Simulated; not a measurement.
Isolated molecules relaxed with PBE0-D4/def2-TZVP; ΔE leaves out vibrations. CCSD(T)/CBS is the MP2 limit (def2-TZVPP, def2-QZVPP) plus CCSD(T) − MP2 in def2-TZVPP, frozen cores. For As outer-core shells are correlated without core-valence functions, which leaves a few kJ/mol of doubt a bond. Scalar relativity is left out up to krypton. One conformer a species, not always the lowest.

Reaction (isomerisation): `O=CB([SiH3])[AsH2]` → `BC1O[AsH][SiH2]1`

| species | MP2/def2-TZVPP energy (Eh) |
| --- | --- |
| `O=CB([SiH3])[AsH2]` | -2664.93959 |
| `BC1O[AsH][SiH2]1` | -2664.94755 |

(1) Work out ΔE.

Largest T1 diagnostic among the species: 0.017.

Results:

(1) ΔE = (-2664.94755) − (-2664.93959) = -0.00796 Eh = -20.9 kJ/mol. CCSD(T)/CBS gives -13.8 kJ/mol.

The D4 term adds −5.5 kJ/mol with B3LYP and −2.4 kJ/mol with PBE0; it sums over pairs of atoms, weighted by their polarisabilities, and B3LYP, whose exchange is more repulsive, gets the larger term. In def2-TZVPP, CCSD(T) changes the Hartree–Fock value by −31.5 kJ/mol (the triples alone add −4.1 kJ/mol) and MP2 changes it by −44.3 kJ/mol. From PBE to PBE0 (25 % exact exchange), in def2-TZVPP and without D4, ΔE moves by −5.4 kJ/mol.

B3LYP here is the variant with VWN-RPA as its local correlation; programs differ in this.

Wall-clock times of runs on species here (11 atoms): PBE0-D4/def2-TZVPP single point (2 runs), 2.5 to 4.3 s each; MP2/def2-QZVPP single point (2 runs), 28 to 35 s each; PBE0-D4/def2-TZVP vibrational analysis, 3.6 min; CCSD(T)/def2-TZVPP single point (2 runs), 2.1 to 5.3 min each. They ran on 4 threads of Arm Neoverse V2 or Intel Xeon Platinum 8581C. The hosts were shared, and the program was a development build.
